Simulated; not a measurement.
Ligand exchange: GeH2(CH3)2 + C3H4Cl2Si → GeH2(CH3)Cl + C4H7ClSi

Species: GeH2(CH3)2, singlet; C3H4Cl2Si `C#C[Si](C)(Cl)Cl`, singlet; GeH2(CH3)Cl, singlet; C4H7ClSi `C#C[Si](C)(C)Cl`, singlet. The partners trade CH3 for Cl: Ge–CH3 and Si–Cl bonds give way to Ge–Cl and Si–CH3.

Shapes, held fixed at every level: PBE0-D4/def2-TZVP. Programs: an electronic-structure code. Electronic energies: no zero-point or thermal term.

Estimate ΔE of this reaction.

The highest level, CCSD(T)/def2-TZVPP, gives ΔE = +0.7 kJ/mol; the levels span -3.9 to +0.7. That is about zero within the method's error. They disagree on the sign: 1 of 7 are positive. The column of differences is taken from that level and isn't an error. No measured value is set beside it here. Relativity is left out for Ge. Outer-core shells of Ge are correlated, in sets that cover them unevenly.

| level | kind | ΔE (kJ/mol) | less CCSD(T)/def2-TZVPP |
| --- | --- | --- | --- |
| r2SCAN-D4/def2-TZVPP | meta-GGA | -2.2 | -2.9 |
| B3LYP-D4/def2-TZVPP | global hybrid | -3.7 | -4.4 |
| wB97M-V/def2-TZVPP | range-separated hybrid | -2.7 | -3.4 |
| wB97X-V/def2-TZVPP | range-separated hybrid | -3.9 | -4.6 |
| B2PLYP/def2-TZVPP | double hybrid | -1.9 | -2.6 |
| CCSD/def2-TZVPP | coupled cluster or CI | -0.7 | -1.4 |
| CCSD(T)/def2-TZVPP | coupled cluster or CI | +0.7 | 0.0 |

Time and hardware: 27 timed runs behind this (inputs of 8 to 13 atoms) took 2.3 s to 4.2 min of wall time each (median 9 s), on 2 to 4 threads of AMD EPYC 7R13 or Arm Neoverse V2 (where recorded), plus one NVIDIA H100 GPU for 7 of the runs. Some hosts and some GPUs were shared with other jobs. The program was a development build.
